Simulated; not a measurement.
The actinium ion Ac1.75+, configuration [Rn] 7s(up 0.75, down 0.5) (fractional occupations, a model configuration).

All-electron calculation, scalar-relativistic Kohn-Sham, BLYP, spin-polarised, spherical densities, finite nucleus; Fermi nuclear charge, rms radius 5.6697 fm. Program: a radial shooting solver on a logarithmic mesh with Libxc functionals.

Energy parts (hartree):
| part | energy |
|---|---|
| total | -25692.1831 |
| kinetic | 29792.4634 |
| electron-nucleus | -64633.8862 |
| Hartree | 9594.6994 |
| exchange-correlation | -445.4597 |

Orbitals (lengths in bohr, moments of r in powers of bohr; <r^-3> diverges for s and p1/2; r(90%) holds 90 % of the orbital's charge):
| orbital | occ. | eigenvalue (hartree) | r(90%) | <r^-3> | <r^4> |
|---|---|---|---|---|---|
| 1s up | 1 | -3932.578 | 0.0264 | - | 2.334e-07 |
| 1s down | 1 | -3932.578 | 0.0264 | - | 2.334e-07 |
| 2s up | 1 | -726.4499 | 0.0939 | - | 0.00003247 |
| 2s down | 1 | -726.4498 | 0.0939 | - | 0.00003247 |
| 2p up | 3 | -610.5179 | 0.0909 | 41310 | 0.00002863 |
| 2p down | 3 | -610.5178 | 0.0909 | 41310 | 0.00002863 |
| 3s up | 1 | -181.4918 | 0.228 | - | 0.001149 |
| 3s down | 1 | -181.4917 | 0.228 | - | 0.001149 |
| 3p up | 3 | -149.0068 | 0.238 | 9891 | 0.001339 |
| 3p down | 3 | -149.0068 | 0.238 | 9891 | 0.001339 |
| 3d up | 5 | -119.2774 | 0.223 | 1131 | 0.001031 |
| 3d down | 5 | -119.2774 | 0.223 | 1131 | 0.001031 |
| 4s up | 1 | -45.41721 | 0.483 | - | 0.02374 |
| 4s down | 1 | -45.41713 | 0.483 | - | 0.02374 |
| 4p up | 3 | -34.78647 | 0.524 | 2551 | 0.03253 |
| 4p down | 3 | -34.78638 | 0.524 | 2551 | 0.03253 |
| 4d up | 5 | -23.56796 | 0.559 | 263.8 | 0.04158 |
| 4d down | 5 | -23.56786 | 0.559 | 263.8 | 0.04158 |
| 4f up | 7 | -11.49744 | 0.590 | 57.69 | 0.05185 |
| 4f down | 7 | -11.49734 | 0.590 | 57.69 | 0.05185 |
| 5s up | 1 | -10.08979 | 1.01 | - | 0.4572 |
| 5s down | 1 | -10.08961 | 1.01 | - | 0.4572 |
| 5p up | 3 | -6.87873 | 1.15 | 572.0 | 0.7583 |
| 5p down | 3 | -6.87851 | 1.15 | 572.1 | 0.7582 |
| 5d up | 5 | -3.38707 | 1.40 | 46.59 | 1.685 |
| 5d down | 5 | -3.38672 | 1.40 | 46.59 | 1.685 |
| 6s up | 1 | -1.93018 | 2.26 | - | 11.50 |
| 6s down | 1 | -1.92955 | 2.26 | - | 11.49 |
| 6p up | 3 | -1.17020 | 2.80 | 91.30 | 26.90 |
| 6p down | 3 | -1.16910 | 2.80 | 91.47 | 26.76 |
| 7s up | 0.75 | -0.48970 | 5.32 | - | 347.0 |
| 7s down | 0.5 | -0.48522 | 5.33 | - | 350.4 |

The highest occupied level is 7s down at -13.203 eV. Spin moment in Bohr magnetons: 0.25. The electron density at the nucleus is 5.312e+06 e/bohr^3 (large components only). The density falls to 0.001 e/bohr^3 at r = 4.71 bohr.

Cost: the run behind this took 0.41 s on one thread (processor not recorded).
